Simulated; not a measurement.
Compare A (`C=CC(=O)OCCCC`) with its isomer B (`CCC(=O)/C=C(\O)CC`).

Program: an electronic-structure code. Geometries: PBE0-D4/def2-TZVP. ΔE: electronic, gas phase. CBS: MP2 limit from def2 TZ/QZ plus the TZ coupled-cluster correction, frozen cores. Functionals use def2-TZVPP. B3LYP here is the variant with VWN-RPA as its local correlation; programs differ in this. Each species was taken in one conformer, which may not be the lowest.

(1) Which isomer does CCSD(T)/CBS put lower? Give the gap. (Best estimate.)

(2) Give E(B) − E(A) in kcal/mol with B3LYP, BLYP-D4, PBE-D4, CCSD(T)/def2-TZVPP, MP2/def2-TZVPP, CCSD(T)/def2-SVP, ωB97M-V. (Estimate.)

Largest T1 diagnostic: 0.015.

Answers

(1) Computed: B, by 10.6 kcal/mol.

(2) The calculation gave: B3LYP -12.4, BLYP-D4 -13.3, PBE-D4 -16.2, CCSD(T)/def2-TZVPP -10.1, MP2/def2-TZVPP -12.3, CCSD(T)/def2-SVP -9.2, ωB97M-V -11.6. None reverses the order clearly.

From BLYP to BHLYP (50 % exact exchange), in def2-TZVPP and without D4, E(B) − E(A) moves by +2.2 kcal/mol. In def2-TZVPP, CCSD(T) changes the Hartree–Fock value by −4.9 kcal/mol (the triples alone add −1.2 kcal/mol) and MP2 changes it by −7.1 kcal/mol.

Wall-clock times of runs on species here (21 atoms): PBE0-D4/def2-TZVPP single point (2 runs), 4 to 4.8 s each; CCSD(T)/def2-TZVPP single point (2 runs), 26 to 49 s each. They ran on one NVIDIA H100 GPU, with 4 to 5 threads of AMD EPYC 7R13. The hosts and some GPUs were shared, so the times are rough. The program was a development build.
